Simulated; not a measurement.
The gradient vanishes at this geometry of C3H3 (charge -1) (drawn as [CH-]1C=C1) (point group C2).

```xyz
6

C      0.8650     0.0136    -0.3791
C     -0.3267     0.5659     0.0000
C     -0.4440    -0.7422     0.3787
H      1.7947     0.1345     0.1816
H     -0.8750     1.5153     0.0001
H     -1.0140    -1.4871    -0.1813
```
Charge -1, spin multiplicity 1.

Question: A frequency calculation with B3LYP (VWN5)-D3(BJ)/def2-TZVPD, restricted follows. What does it show?

Answer: First-order saddle, 318i cm⁻¹. Modes (cm⁻¹): 318i, 544, 580, 905, 933, 1010 (the lowest ones). The lowest imaginary mode moves mainly H6, H4, H5. Stepping along it and relaxing lowers the energy by 1.42 kcal/mol: the bonds are kept (that point against this one: C–C 1.29/1.57 against 1.37/1.69 Å; sorted bond angles differing by up to 20°; C–C–C–H torsions 98/157/159° against 102/112/180°), and the point group is then Cs (minimum). The finite-difference Hessian keeps the D3 coordination weights fixed.
